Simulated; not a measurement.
No4+, 98 electrons, occupied as [Rn] 5f12. All-electron calculation, scalar-relativistic Kohn-Sham, PBE, spin-polarised, spherical densities, finite nucleus; open shells are filled with parallel spins first (spin-orbit coupling, left out, can overturn this in heavy ions); Fermi nuclear charge, rms radius 5.9 fm (estimated from 0.836 A^(1/3) + 0.57 fm). Program: a radial shooting solver on a logarithmic mesh with Libxc functionals.

Radial electron density D(r) = 4 pi r^2 rho(r):

r (bohr),D(r) (e/bohr),spin D(r)
0.0008791,33.45,-0.0000159
0.001172,46.42,-0.0000217
0.001564,63.01,-0.0000287
0.002103,83.72,-0.0000368
0.002804,106.3,-0.0000447
0.00374,128.4,-0.0000508
0.005029,146.1,-0.0000539
0.006707,153.2,-0.0000552
0.008945,148.0,-0.0000636
0.01193,136.2,-0.000102
0.01604,133.4,-0.000211
0.02139,155.0,-0.000417
0.02853,191.9,-0.000672
0.03836,206.2,-0.000396
0.05117,179.5,0.00393
0.06825,165.4,0.0278
0.09176,197.0,0.120
0.1224,188.3,0.340
0.1632,136.3,0.636
0.2195,146.7,0.666
0.2927,136.7,0.207
0.3904,72.59,0.0554
0.5249,55.54,1.17
0.7,48.78,2.41
0.9337,29.74,2.24
1.255,16.65,1.14
1.674,7.239,0.334
2.233,1.711,0.0474
3.002,0.1654,0.00216
4.004,0.005568,0.00000762

D(r) has 5 maxima, at r = 0.00682, 0.0363, 0.103, 0.247, 0.555 bohr, and minima at 0.0146, 0.0640, 0.178, 0.504 bohr, inside which lie 1.81, 10.67, 30.22, 63.62 electrons.

The calculation behind this took 0.36 s of wall time on one thread (processor not recorded).
